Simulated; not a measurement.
C4H10B, charge +1, singlet, at a GFN2-xTB geometry (a state made from the parent by changing its charge); CASSCF(6,5)/STO-3G.

The input:
Input:
```yaml
crystal:
  periodic: [false, false, false]
  atoms:
    - {symbol: C, position_ang: [2.55795729, -0.08328550, 0.34275455]}
    - {symbol: C, position_ang: [1.34294329, 0.11290926, -0.61041216]}
    - {symbol: B, position_ang: [-0.00024563, 0.05756427, 0.00502132]}
    - {symbol: C, position_ang: [-1.34340007, -0.00586019, 0.61975003]}
    - {symbol: C, position_ang: [-2.55741269, -0.04434477, -0.35388772]}
    - {symbol: H, position_ang: [2.51644052, -1.05355738, 0.82729422]}
    - {symbol: H, position_ang: [3.47351315, -0.02368370, -0.23722550]}
    - {symbol: H, position_ang: [2.57898591, 0.68901772, 1.10502373]}
    - {symbol: H, position_ang: [1.48649287, 1.07361808, -1.12724835]}
    - {symbol: H, position_ang: [1.42649008, -0.64636717, -1.40274277]}
    - {symbol: H, position_ang: [-1.49469924, 0.84960412, 1.29501069]}
    - {symbol: H, position_ang: [-1.41992788, -0.89153289, 1.26859201]}
    - {symbol: H, position_ang: [-3.47301178, -0.09381668, 0.22697596]}
    - {symbol: H, position_ang: [-2.50803778, -0.91568329, -0.99907075]}
    - {symbol: H, position_ang: [-2.58554464, 0.84806702, -0.97094409]}
basis:
  gaussian:
    orbitals: STO-3G
hamiltonian:
  xc: hf
total_charge: 1
magnetization: {spin_polarized: false}
correlation: {active_space: {window: {electrons: 6, orbitals: 5}}}
```

The log (banner, timings and long lists left out):

```
Functional definition: HF
482 factors; integrals over basis functions are off by at most 9.8e-5 eV
mean field evaluation 1: about -4885.8342 eV, gradient 1.9e1 eV
mean field evaluation 2: about -4886.0593 eV, gradient 1.9e1 eV
mean field evaluation 4: about -4887.3735 eV, gradient 1.1e0 eV
mean field evaluation 8: about -4887.3766 eV, gradient 3.3e-6 eV
mean field -4887.37662020 eV, -179.6077780093 hartree, gradient 2.8e-6 eV, S^2 0.000000; 0 other end points of the search recorded, 0 dependent functions left out
reference -4887.37662020 eV, -179.6077780093 hartree; 19, 19 occupied and 16, 16 virtual orbitals, 482 factors
state -4888.27819980 eV, -179.6409104485 hartree
2 active orbitals were swapped for others, from the solution at -4888.15867337 eV, -179.6365179336 hartree to that at -4888.27819980 eV, -179.6409104485 hartree; typed "places" are swapped only where nearly empty or full, and so, without "given_window_search", are "orbital_numbers", "shells" and a window whose orbitals a file names under [Active]
Total energy: -4888.27819980 eV, -179.6409104485 hartree
```
